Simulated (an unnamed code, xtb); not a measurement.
One start, two levels: H9Si5 (intended: SMILES [SiH]1[SiH2][SiH2][SiH2][SiH2]1), every atom displaced at random, sigma 0.40 A.

```xyz
14

Si    -1.6641     1.1093     0.8254
Si    -0.9082     2.3332    -1.1041
Si     0.7793     0.3367    -0.8879
Si     1.0918    -1.1124     0.0057
Si    -0.7191    -1.9027     0.9884
H     -2.1685     1.0126     1.6217
H     -0.4224     3.0542     0.1423
H     -1.2154     2.0442    -2.6609
H      2.4787     0.5632    -2.6240
H      2.0783     0.9461    -0.1600
H      1.0862    -3.2908    -0.7062
H      1.9812    -1.3585     1.8402
H     -1.1699    -1.9063    -0.0767
H     -1.2278    -1.8289     2.7961
```
Charge 0, spin multiplicity 2.

With GFN2-xTB (xtb) the first stationary point (minimum) lies 819.6 kcal/mol below the start; the intended bonds are there; point group Cs.

### Question
What does B3LYP (VWN5)/def2-TZVP, unrestricted in the unnamed code give from the same start?

### Answer
The same connectivity: the first stationary point (minimum) lies 580.5 kcal/mol below the start; the intended bonds are there; point group C1.
Bond lengths (Å): Si1–Si2 2.347, Si1–Si5 2.348, Si1–H6 1.488, Si2–Si3 2.361, Si2–H7 1.489, Si2–H8 1.485, Si3–Si4 2.359, Si3–H9 1.487, Si3–H10 1.485, Si4–Si5 2.364, Si4–H11 1.486, Si4–H12 1.487, Si5–H13 1.487, Si5–H14 1.486; angles (°): Si2–Si1–Si5 110.3, Si2–Si1–H6 116.3, Si5–Si1–H6 116.1, Si1–Si2–Si3 102.6, Si1–Si2–H7 111.6, Si1–Si2–H8 112.1, Si3–Si2–H7 110.4, Si3–Si2–H8 112.5, H7–Si2–H8 107.7, Si2–Si3–Si4 104.0, Si2–Si3–H9 109.1, Si2–Si3–H10 112.9, Si4–Si3–H9 109.4, Si4–Si3–H10 113.0 (the first ones only). GFN2-xTB: This xTB method has no spin polarisation; the multiplicity only sets the occupations.
B3LYP (VWN5): <S²> = 0.75. Bonds are judged by distance (1.2 times the sum of covalent radii, 1.32 for bridging hydrogen, 1.5 where pieces are held stiffly; atoms across a flat four-ring of two O, N, S or halogen bridges, and doubly bridged s-block atoms, are not joined).
